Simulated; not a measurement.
Ionisation ladder of neodymium, from Nd I to Nd XXII. Each ion is in the ground configuration listed by NIST, and IE = E(next ion) - E(this ion). All-electron calculation, non-relativistic Kohn-Sham, LDA (Slater exchange, Perdew-Wang correlation), spin-unpolarised, spherical densities, point nucleus; relativity is left out, which matters for an element this heavy. Program: a radial shooting solver on a logarithmic mesh with Libxc functionals.

| species | configuration | E (hartree) | IE, Delta-SCF (eV) | -e(HOMO) (eV) | HOMO | <r> HOMO (bohr) | IE, NIST (eV) | kind | error (eV) |
|---|---|---|---|---|---|---|---|---|---|
| Nd I | [Xe] 4f4 6s2 | -9280.2866 | 5.670 | 3.425 | 6s | 4.60 | 5.525 | exp. | +0.145 |
| Nd II | [Xe] 4f4 6s1 | -9280.0782 | 10.403 | 8.006 | 6s | 4.16 | 10.78 | semi-emp. | -0.380 |
| Nd III | [Xe] 4f4 | -9279.6959 | 25.915 | 17.558 | 4f | 1.01 | 22.09 | semi-emp. | +3.825 |
| Nd IV | [Xe] 4f3 | -9278.7435 | 44.415 | 34.746 | 4f | 0.926 | 40.60 | semi-emp. | +3.815 |
| Nd V | [Xe] 4f2 | -9277.1113 | 68.761 | 54.463 | 4f | 0.865 | - |  | - |
| Nd VI | [Kr] 4d10 4f2 5s2 5p5 | -9274.5844 | 82.566 | 69.879 | 4f | 0.851 | 84 | theory | -1.434 |
| Nd VII | [Kr] 4d10 4f2 5s2 5p4 | -9271.5501 | 96.834 | 85.990 | 4f | 0.837 | 99 | theory | -2.166 |
| Nd VIII | [Kr] 4d10 4f2 5s2 5p3 | -9267.9916 | 111.52 | 102.75 | 4f | 0.824 | 114 | theory | -2.5 |
| Nd IX | [Kr] 4d10 4f2 5s2 5p2 | -9263.8933 | 126.57 | 118.99 | 5p | 1.47 | 136 | theory | -9.4 |
| Nd X | [Kr] 4d10 4f2 5s2 5p1 | -9259.2418 | 141.94 | 134.21 | 5p | 1.44 | 152 | theory | -10.1 |
| Nd XI | [Kr] 4d10 4f2 5s2 | -9254.0257 | 170.07 | 156.61 | 4f | 0.788 | 168 | theory | +2.1 |
| Nd XII | [Kr] 4d10 4f1 5s2 | -9247.7758 | 198.01 | 183.79 | 4f | 0.757 | 195 | theory | +3.0 |
| Nd XIII | [Kr] 4d10 5s2 | -9240.4991 | 218.20 | 209.44 | 5s | 1.27 | 221 | theory | -2.8 |
| Nd XIV | [Kr] 4d10 5s1 | -9232.4805 | 235.59 | 226.95 | 5s | 1.25 | 243.0 | semi-emp. | -7.4 |
| Nd XV | [Kr] 4d10 | -9223.8225 | 393.76 | 377.46 | 4d | 0.664 | 389 | theory | +4.8 |
| Nd XVI | [Kr] 4d9 | -9209.3522 | 426.82 | 410.17 | 4d | 0.655 | 420 | theory | +6.8 |
| Nd XVII | [Kr] 4d8 | -9193.6667 | 460.58 | 443.59 | 4d | 0.646 | 453 | theory | +7.6 |
| Nd XVIII | [Kr] 4d7 | -9176.7407 | 495.01 | 477.68 | 4d | 0.638 | 489 | theory | +6.0 |
| Nd XIX | [Kr] 4d6 | -9158.5493 | 530.10 | 512.45 | 4d | 0.629 | 522 | theory | +8.1 |
| Nd XX | [Kr] 4d5 | -9139.0683 | 565.85 | 547.87 | 4d | 0.622 | 562 | theory | +3.8 |
| Nd XXI | [Kr] 4d4 | -9118.2739 | 602.22 | 583.93 | 4d | 0.614 | 602 | theory | +0.2 |
| Nd XXII | [Kr] 4d3 | -9096.1427 | 639.22 | 620.62 | 4d | 0.607 | 638 | theory | +1.2 |

Reference values: NIST Atomic Spectra Database (exp. = measured, semi-emp. = semi-empirical, theory = theoretical value adopted there). Errors are taken from the NIST values before rounding. The ionisation energy per charge of the ion left behind rises most, in proportion, at Nd III ([Xe] 4f4), from 5.201 to 8.638 eV. Against the entries that are not theoretical the mean signed error is +4.6 % and the largest +17.3 %. Relativity is left out here, which matters for elements this heavy. Spin polarisation and multiplet splitting are left out, so open shells lie too high by an amount that depends on their filling.

Beside tabulated values, note that spin-unpolarised runs miss the spin-polarisation part of the exchange energy of open shells. No tabulated value is given for the 4+ ions of Nd, Pm and Eu to Yb, where it belongs to another shell than the one emptied here.

Cost: 23 timed runs behind this took 0.08 to 0.13 s of wall time each (median 0.1 s), on one thread (processor not recorded).
